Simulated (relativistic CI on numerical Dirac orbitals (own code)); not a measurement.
**Energy levels of Th⁴²⁺**

Computed by Dirac-Coulomb-Breit CI, separate exchange-only KLI orbitals for each configuration, model QED (radiative potential, 1s self-energy scaled to tabulated hydrogen-like ionisation energies), unscaled Slater integrals (own radial code, finite nucleus).

Configuration list (outside the closed core [Ar] 3d10): 4s²4p⁶4d¹⁰4f², 4s²4p⁶4d⁹4f³, 4s²4p⁶4d¹⁰4f5s, 4s²4p⁵4d¹⁰4f³, 4s²4p⁶4d¹⁰4f5p, 4s²4p⁶4d¹⁰5s², 4s4p⁶4d¹⁰4f³, 4s²4p⁶4d¹⁰5s5p, 4s²4p⁶4d¹⁰4f5d, 4s²4p⁶4d⁹4f²5s, 4s²4p⁶4d¹⁰5p², 4s²4p⁶4d¹⁰5s5d, 4s²4p⁶4d⁹4f5s², 4s²4p⁶4d¹⁰4f5f, 4s²4p⁶4d⁹4f²5p, 4s²4p⁶4d¹⁰5p5d. Levels of other configurations are missing.

| No. | Configuration | Term | J | E (eV) | % | Landé g | jj configuration (%) |
| --- | --- | --- | --- | --- | --- | --- | --- |
| 41 | 4d⁹4f³(4D°) | ⁵S° | 2 | 295.700 | 21 | 1.237 | 4d5/2^5 4f5/2^2 4f7/2 (80) |
| 42 | 4d⁹4f³(2G°) | ³H° | 6 | 295.722 | 33 | 1.145 | 4d5/2^5 4f5/2^2 4f7/2 (81) |
| 43 | 4d⁹4f³(4I°) | ⁵L° | 9 | 295.816 | 38 | 1.079 | 4d5/2^5 4f5/2^2 4f7/2 (84) |
| 44 | 4d⁹4f³(4S°) | ⁵D° | 4 | 296.792 | 32 | 1.229 | 4d5/2^5 4f5/2^2 4f7/2 (88) |
| 45 | 4d⁹4f³(2H°) | ³I° | 7 | 297.054 | 27 | 1.129 | 4d5/2^5 4f5/2^2 4f7/2 (78) |
| 46 | 4d⁹4f³(4G°) | ⁵D° | 2 | 297.113 | 21 | 1.097 | 4d5/2^5 4f5/2^3 (52) |
| 47 | 4d⁹4f³(2K°) | ³I° | 5 | 297.193 | 26 | 1.039 | 4d5/2^5 4f5/2^2 4f7/2 (72) |
| 48 | 4d⁹4f³(2K°) | ³M° | 10 | 297.512 | 44 | 1.083 | 4d5/2^5 4f5/2^2 4f7/2 (88) |
| 49 | 4d⁹4f³(4I°) | ³K° | 6 | 297.568 | 32 | 1.009 | 4d5/2^5 4f5/2^2 4f7/2 (89) |
| 50 | 4d⁹4f³(4G°) | ⁵D° | 1 | 297.726 | 40 | 0.998 | 4d5/2^5 4f5/2^2 4f7/2 (89) |
| 51 | 4d⁹4f³(2G°) | ³I° | 7 | 298.002 | 36 | 1.065 | 4d5/2^5 4f5/2^2 4f7/2 (94) |
| 52 | 4d⁹4f³(2P°) | ³F° | 4 | 298.013 | 18 | 1.047 | 4d5/2^5 4f5/2^3 (57) |
| 53 | 4d⁹4f³(2H°) | ³F° | 2 | 298.454 | 42 | 0.803 | 4d5/2^5 4f5/2^2 4f7/2 (77) |
| 54 | 4d⁹4f³(2G°) | ³H° | 6 | 298.871 | 24 | 1.092 | 4d5/2^5 4f5/2^2 4f7/2 (90) |
| 55 | 4d⁹4f³(2K°) | ³L° | 8 | 298.896 | 29 | 1.101 | 4d5/2^5 4f5/2^2 4f7/2 (82) |
| 56 | 4d⁹4f³(4D°) | ³P° | 0 | 299.835 | 49 |  | 4d5/2^5 4f5/2^2 4f7/2 (71) |
| 57 | 4d⁹4f³(4F°) | ³H° | 4 | 299.923 | 30 | 1.024 | 4d5/2^5 4f5/2^2 4f7/2 (72) |
| 58 | 4d⁹4f³(4F°) | ³G° | 3 | 300.019 | 24 | 1.092 | 4d5/2^5 4f5/2^2 4f7/2 (89) |
| 59 | 4d⁹4f³(4F°) | ⁵H° | 6 | 300.603 | 32 | 1.087 | 4d5/2^5 4f5/2^2 4f7/2 (83) |
| 60 | 4d⁹4f³(4S°) | ³D° | 2 | 300.646 | 29 | 1.213 | 4d5/2^5 4f5/2^2 4f7/2 (90) |
| 61 | 4d⁹4f³(2H°) | ³K° | 8 | 302.125 | 30 | 1.074 | 4d5/2^5 4f5/2^2 4f7/2 (78) |
| 62 | 4d⁹4f³(2G°) | ³F° | 2 | 302.186 | 39 | 0.857 | 4d5/2^5 4f5/2^2 4f7/2 (91) |
| 63 | 4d⁹4f³(2G°) | ¹H° | 5 | 302.262 | 23 | 1.031 | 4d5/2^5 4f5/2^2 4f7/2 (73) |
| 64 | 4d⁹4f³(2G°) | ³D° | 1 | 303.299 | 52 | 1.003 | 4d5/2^5 4f5/2^2 4f7/2 (95) |
| 65 | 4d⁹4f³(2D°) | ³S° | 1 | 303.393 | 30 | 1.586 | 4d5/2^5 4f5/2^2 4f7/2 (78) |
| 66 | 4d⁹4f³(2I°) | ³H° | 4 | 303.644 | 19 | 1.071 | 4d5/2^5 4f5/2^2 4f7/2 (77) |
| 67 | 4d⁹4f³(2I°) | ³G° | 3 | 303.719 | 40 | 0.993 | 4d5/2^5 4f5/2^2 4f7/2 (87) |
| 68 | 4d⁹4f³(4G°) | ⁵I° | 6 | 303.889 | 31 | 1.071 | 4d5/2^5 4f5/2^2 4f7/2 (78) |
| 69 | 4d⁹4f³(4I°) | ³G° | 4 | 304.181 | 25 | 1.150 | 4d5/2^5 4f5/2 4f7/2^2 (83) |
| 70 | 4d⁹4f³(2K°) | ³I° | 6 | 304.529 | 34 | 1.095 | 4d5/2^5 4f5/2 4f7/2^2 (51) |

Energies count from the lowest computed level; ° marks odd parity. Percentages are summed over parent terms; the parents shown are those of the largest component, closed shells are left out there. Filled j subshells are mostly left out of the jj labels.

The mean weight of the leading LS term, summed over parents, in these 30 levels is 32 %, and that of the leading jj configuration (from the same eigenvectors) 80 %, so jj coupling describes them better and the LS labels are nominal.

At this charge energies of transitions that change n are usually good to better than 1 %, and those within a shell (Δn = 0) to a few per cent.

LS names give the leading component of a level, which can be under half, so a name can repeat, a term be missing and a line seem to break the LS rules.

The calculation behind this took 2.6 s (wall time) on one thread (processor not recorded).
